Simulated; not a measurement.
`CSC(=N)BO` + `BCCl` → `BC(Cl)BO` + `CSC=N`  (formal exchange of groups at a B–C bond)

Calculated with an electronic-structure code (gas phase, PBE0-D4/def2-TZVP geometries, no zero-point term in ΔE). CBS: MP2 limit from def2 TZ/QZ plus the TZ coupled-cluster correction, frozen cores. Functionals use def2-TZVPP. One conformer a species, not always the lowest.

```
          level  ΔE (kJ/mol)
        ωB97X-V        -20.5
CCSD/def2-TZVPP        -19.7
 MP2/def2-QZVPP        -21.7
 CCSD/CBS(def2)        -20.4
```

Question: What does CCSD(T)/CBS give? (Estimate.)

Answer: Computed: -19.8 kJ/mol. The listed levels differ from it by -0.7, 0.1, -1.9, -0.6 kJ/mol.

Largest T1 diagnostic among the species: 0.015.

CCSD(T)/CBS has its own doubt, a few kJ/mol and more with outer-core shells, so smaller differences from it don't rank the levels.

Wall-clock times of runs on species here: PBE0-D4/def2-TZVP vibrational analysis (3 runs), 53 s to 3.8 min each. They ran on 2 to 4 threads of various Arm Neoverse and Intel Xeon processors. Shared hosts; development build.
